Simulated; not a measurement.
Input (B3LYP-D3(BJ)/def2-TZVP):

Input:
```yaml
crystal:
  periodic: [false, false, false]
  atoms:
    - {symbol: C, position_ang: [-0.55248586, 1.40040833, -0.53782509]}
    - {symbol: C, position_ang: [-0.40434339, -0.11930474, -0.32460386]}
    - {symbol: C, position_ang: [-1.71299460, -0.72503629, 0.18494553]}
    - {symbol: C, position_ang: [0.72791941, -0.45537738, 0.59088577]}
    - {symbol: N, position_ang: [2.02834454, -0.20231928, 0.14592625]}
    - {symbol: H, position_ang: [0.38387242, 1.83811911, -0.88521767]}
    - {symbol: H, position_ang: [-0.82380145, 1.89040471, 0.40055380]}
    - {symbol: H, position_ang: [-1.33149782, 1.61966513, -1.27283730]}
    - {symbol: H, position_ang: [-0.18544736, -0.56381516, -1.30672648]}
    - {symbol: H, position_ang: [-1.63735214, -1.80937614, 0.27681394]}
    - {symbol: H, position_ang: [-2.54077600, -0.49205554, -0.48758116]}
    - {symbol: H, position_ang: [-1.96270101, -0.32111035, 1.16985199]}
    - {symbol: H, position_ang: [0.58287662, -0.34778507, 1.66049038]}
    - {symbol: H, position_ang: [2.20603127, -0.47038234, -0.81294626]}
    - {symbol: H, position_ang: [2.76181029, -0.53156906, 0.75570083]}
basis:
  gaussian:
    orbitals: def2-TZVP
hamiltonian:
  xc: b3lyp
  dispersion: d3bj
magnetization: {spin_polarized: true, initial_magnetization: 1}
phonons: {temperatures: {t_min: 298.15, t_max: 298.15, t_step: 100}}
```

Output:

```
Functional definition: B3LYP
integrals: 0.13 GiB planned
1315 factors; their error is unknown
0.31 GiB of the device are held for the grids
1.18 GiB of device memory are held for the factors and their scratch space
mean field: 1.29 GiB planned
mean field evaluation 1: about -5787.4520 eV, gradient 5.8e1 eV
mean field evaluation 2: about -5774.2577 eV, gradient 7.6e1 eV
mean field evaluation 4: about -5802.4073 eV, gradient 3.7e0 eV
mean field evaluation 8: about -5802.4638 eV, gradient 8.1e-2 eV
mean field evaluation 16: about -5802.4331 eV, gradient 4.6e-4 eV
mean field -5802.43309898 eV, -213.2354833569 hartree, gradient 1.3e-5 eV, S^2 0.753706; 0 other end points of the search recorded, 0 dependent functions left out
the calculation of the forces begins
reference -5802.43339078 eV, -213.2354940806 hartree; 21, 20 occupied and 194, 195 virtual orbitals, 1315 factors
these checks for a lower state are left out or cut short: stability, starts, cluster_reference, orbital_swaps, neighbouring_geometries, increment
integrals: 0.13 GiB planned
1315 factors; their error is unknown
0.31 GiB of the device are held for the grids
1.18 GiB of device memory are held for the factors and their scratch space
mean field: 1.29 GiB planned
mean field -5802.43290559 eV, -213.2354762503 hartree, gradient 2.1e-6 eV, S^2 0.753706; 0 other end points of the search recorded, 0 dependent functions left out
the calculation of the forces begins
reference -5802.43319738 eV, -213.2354869731 hartree; 21, 20 occupied and 194, 195 virtual orbitals, 1315 factors
these checks for a lower state are left out or cut short: stability, starts, cluster_reference, orbital_swaps, neighbouring_geometries, increment
integrals: 0.13 GiB planned
1315 factors; their error is unknown
0.31 GiB of the device are held for the grids
1.18 GiB of device memory are held for the factors and their scratch space
mean field: 1.29 GiB planned
mean field evaluation 32: about -5802.4329 eV, gradient 6.3e-3 eV
mean field -5802.43294631 eV, -213.2354777464 hartree, gradient 2.1e-6 eV, S^2 0.753706; 0 other end points of the search recorded, 0 dependent functions left out
the calculation of the forces begins
reference -5802.43323813 eV, -213.2354884708 hartree; 21, 20 occupied and 194, 195 virtual orbitals, 1315 factors
these checks for a lower state are left out or cut short: stability, starts, cluster_reference, orbital_swaps, neighbouring_geometries, increment
integrals: 0.13 GiB planned
1315 factors; their error is unknown
0.31 GiB of the device are held for the grids
1.18 GiB of device memory are held for the factors and their scratch space
mean field: 1.29 GiB planned
mean field -5802.43302386 eV, -213.2354805966 hartree, gradient 2.1e-6 eV, S^2 0.753707; 0 other end points of the search recorded, 0 dependent functions left out
the calculation of the forces begins
reference -5802.43331564 eV, -213.2354913192 hartree; 21, 20 occupied and 194, 195 virtual orbitals, 1315 factors
these checks for a lower state are left out or cut short: stability, starts, cluster_reference, orbital_swaps, neighbouring_geometries, increment
integrals: 0.13 GiB planned
1315 factors; their error is unknown
0.31 GiB of the device are held for the grids
1.18 GiB of device memory are held for the factors and their scratch space
mean field: 1.29 GiB planned
mean field -5802.43290926 eV, -213.2354763850 hartree, gradient 2.1e-6 eV, S^2 0.753705; 0 other end points of the search recorded, 0 dependent functions left out
[...]
mean field -5802.43304023 eV, -213.2354811983 hartree, gradient 2.1e-6 eV, S^2 0.753705; 0 other end points of the search recorded, 0 dependent functions left out
the calculation of the forces begins
reference -5802.43333204 eV, -213.2354919218 hartree; 21, 20 occupied and 194, 195 virtual orbitals, 1315 factors
these checks for a lower state are left out or cut short: stability, starts, cluster_reference, orbital_swaps, neighbouring_geometries, increment
integrals: 0.13 GiB planned
1315 factors; their error is unknown
0.31 GiB of the device are held for the grids
1.18 GiB of device memory are held for the factors and their scratch space
mean field: 1.29 GiB planned
mean field -5802.43307540 eV, -213.2354824904 hartree, gradient 2.1e-6 eV, S^2 0.753706; 0 other end points of the search recorded, 0 dependent functions left out
the calculation of the forces begins
reference -5802.43336723 eV, -213.2354932150 hartree; 21, 20 occupied and 194, 195 virtual orbitals, 1315 factors
these checks for a lower state are left out or cut short: stability, starts, cluster_reference, orbital_swaps, neighbouring_geometries, increment
integrals: 0.13 GiB planned
1315 factors; their error is unknown
0.31 GiB of the device are held for the grids
1.18 GiB of device memory are held for the factors and their scratch space
mean field: 1.29 GiB planned
mean field -5802.43309866 eV, -213.2354833455 hartree, gradient 2.1e-6 eV, S^2 0.753706; 0 other end points of the search recorded, 0 dependent functions left out
the calculation of the forces begins
reference -5802.43339044 eV, -213.2354940680 hartree; 21, 20 occupied and 194, 195 virtual orbitals, 1315 factors
these checks for a lower state are left out or cut short: stability, starts, cluster_reference, orbital_swaps, neighbouring_geometries, increment
integrals: 0.13 GiB planned
1315 factors; their error is unknown
0.31 GiB of the device are held for the grids
1.18 GiB of device memory are held for the factors and their scratch space
mean field: 1.29 GiB planned
mean field -5802.43296135 eV, -213.2354782995 hartree, gradient 2.1e-6 eV, S^2 0.753705; 0 other end points of the search recorded, 0 dependent functions left out
the calculation of the forces begins
reference -5802.43325318 eV, -213.2354890238 hartree; 21, 20 occupied and 194, 195 virtual orbitals, 1315 factors
these checks for a lower state are left out or cut short: stability, starts, cluster_reference, orbital_swaps, neighbouring_geometries, increment
integrals: 0.13 GiB planned
1315 factors; their error is unknown
0.31 GiB of the device are held for the grids
1.18 GiB of device memory are held for the factors and their scratch space
mean field: 1.29 GiB planned
mean field evaluation 608: about -5802.4330 eV, gradient 2.1e-6 eV
mean field -5802.43298598 eV, -213.2354792045 hartree, gradient 2.1e-6 eV, S^2 0.753707; 0 other end points of the search recorded, 0 dependent functions left out
the calculation of the forces begins
reference -5802.43327777 eV, -213.2354899275 hartree; 21, 20 occupied and 194, 195 virtual orbitals, 1315 factors
these checks for a lower state are left out or cut short: stability, starts, cluster_reference, orbital_swaps, neighbouring_geometries, increment
integrals: 0.13 GiB planned
1315 factors; their error is unknown
0.31 GiB of the device are held for the grids
1.18 GiB of device memory are held for the factors and their scratch space
mean field: 1.29 GiB planned
mean field -5802.43304344 eV, -213.2354813160 hartree, gradient 2.1e-6 eV, S^2 0.753707; 0 other end points of the search recorded, 0 dependent functions left out
the calculation of the forces begins
reference -5802.43333523 eV, -213.2354920390 hartree; 21, 20 occupied and 194, 195 virtual orbitals, 1315 factors
these checks for a lower state are left out or cut short: stability, starts, cluster_reference, orbital_swaps, neighbouring_geometries, increment
integrals: 0.13 GiB planned
1315 factors; their error is unknown
0.31 GiB of the device are held for the grids
1.18 GiB of device memory are held for the factors and their scratch space
mean field: 1.29 GiB planned
mean field -5802.43299076 eV, -213.2354793801 hartree, gradient 2.1e-6 eV, S^2 0.753705; 0 other end points of the search recorded, 0 dependent functions left out
the calculation of the forces begins
reference -5802.43328258 eV, -213.2354901043 hartree; 21, 20 occupied and 194, 195 virtual orbitals, 1315 factors
these checks for a lower state are left out or cut short: stability, starts, cluster_reference, orbital_swaps, neighbouring_geometries, increment
integrals: 0.13 GiB planned
1315 factors; their error is unknown
0.31 GiB of the device are held for the grids
1.18 GiB of device memory are held for the factors and their scratch space
mean field: 1.29 GiB planned
mean field -5802.43307667 eV, -213.2354825372 hartree, gradient 2.1e-6 eV, S^2 0.753706; 0 other end points of the search recorded, 0 dependent functions left out
the calculation of the forces begins
reference -5802.43336852 eV, -213.2354932625 hartree; 21, 20 occupied and 194, 195 virtual orbitals, 1315 factors
these checks for a lower state are left out or cut short: stability, starts, cluster_reference, orbital_swaps, neighbouring_geometries, increment
integrals: 0.13 GiB planned
1315 factors; their error is unknown
0.31 GiB of the device are held for the grids
1.18 GiB of device memory are held for the factors and their scratch space
mean field: 1.29 GiB planned
mean field -5802.43308805 eV, -213.2354829556 hartree, gradient 2.1e-6 eV, S^2 0.753706; 0 other end points of the search recorded, 0 dependent functions left out
the calculation of the forces begins
reference -5802.43337981 eV, -213.2354936775 hartree; 21, 20 occupied and 194, 195 virtual orbitals, 1315 factors
these checks for a lower state are left out or cut short: stability, starts, cluster_reference, orbital_swaps, neighbouring_geometries, increment
integrals: 0.13 GiB planned
1315 factors; their error is unknown
0.31 GiB of the device are held for the grids
1.18 GiB of device memory are held for the factors and their scratch space
mean field: 1.29 GiB planned
mean field evaluation 640: about -5802.4331 eV, gradient 4.4e-4 eV
mean field -5802.43304365 eV, -213.2354813239 hartree, gradient 2.1e-6 eV, S^2 0.753707; 0 other end points of the search recorded, 0 dependent functions left out
the calculation of the forces begins
reference -5802.43333544 eV, -213.2354920468 hartree; 21, 20 occupied and 194, 195 virtual orbitals, 1315 factors
these checks for a lower state are left out or cut short: stability, starts, cluster_reference, orbital_swaps, neighbouring_geometries, increment
integrals: 0.13 GiB planned
1315 factors; their error is unknown
0.31 GiB of the device are held for the grids
1.18 GiB of device memory are held for the factors and their scratch space
mean field: 1.29 GiB planned
mean field -5802.43302593 eV, -213.2354806725 hartree, gradient 2.1e-6 eV, S^2 0.753706; 0 other end points of the search recorded, 0 dependent functions left out
the calculation of the forces begins
reference -5802.43331775 eV, -213.2354913968 hartree; 21, 20 occupied and 194, 195 virtual orbitals, 1315 factors
Total energy: -5802.92656252 eV, -213.2536178079 hartree
Atom 0 at    -0.552486     1.400408    -0.537825 Å, force    -0.000799     0.000093    -0.000489 eV/Å
Atom 1 at    -0.404343    -0.119305    -0.324604 Å, force     0.001586    -0.000716     0.001909 eV/Å
Atom 2 at    -1.712995    -0.725036     0.184946 Å, force    -0.000424     0.000587    -0.000301 eV/Å
Atom 3 at     0.727919    -0.455377     0.590886 Å, force     0.000029    -0.000439    -0.000026 eV/Å
Atom 4 at     2.028345    -0.202319     0.145926 Å, force     0.000149     0.000335     0.000114 eV/Å
Atom 5 at     0.383872     1.838119    -0.885218 Å, force    -0.000371    -0.000469     0.000242 eV/Å
Atom 6 at    -0.823801     1.890405     0.400554 Å, force     0.000219    -0.000277    -0.000070 eV/Å
Atom 7 at    -1.331498     1.619665    -1.272837 Å, force     0.000041     0.000399    -0.000034 eV/Å
Atom 8 at    -0.185447    -0.563815    -1.306726 Å, force    -0.000094     0.000037     0.000003 eV/Å
Atom 9 at    -1.637352    -1.809376     0.276814 Å, force     0.000291     0.000396    -0.000162 eV/Å
Atom 10 at    -2.540776    -0.492056    -0.487581 Å, force    -0.000162    -0.000179    -0.000063 eV/Å
Atom 11 at    -1.962701    -0.321110     1.169852 Å, force     0.000208     0.000192    -0.000226 eV/Å
Atom 12 at     0.582877    -0.347785     1.660490 Å, force    -0.000154     0.000011    -0.000413 eV/Å
Atom 13 at     2.206031    -0.470382    -0.812946 Å, force    -0.000098     0.000001    -0.001016 eV/Å
Atom 14 at     2.761810    -0.531569     0.755701 Å, force    -0.000420     0.000028     0.000531 eV/Å
Dipole moment:     0.202690    -0.106119    -0.066824 e Å
Vibrations: 104.34 221.40 234.13 249.72 301.84 351.91 438.80 488.64 610.36 712.97 817.50 924.13 935.15 964.59 1053.73 1107.43 1181.46 1217.59 1247.68 1330.90 1344.80 1391.39 1413.13 1449.81 1486.34 1488.78 1499.75 1510.30 1645.11 2954.22 3019.36 3026.49 3076.95 3084.54 3098.59 3101.63 3149.14 3508.80 3613.36 cm⁻¹, zero-point energy 3.679648 eV
```
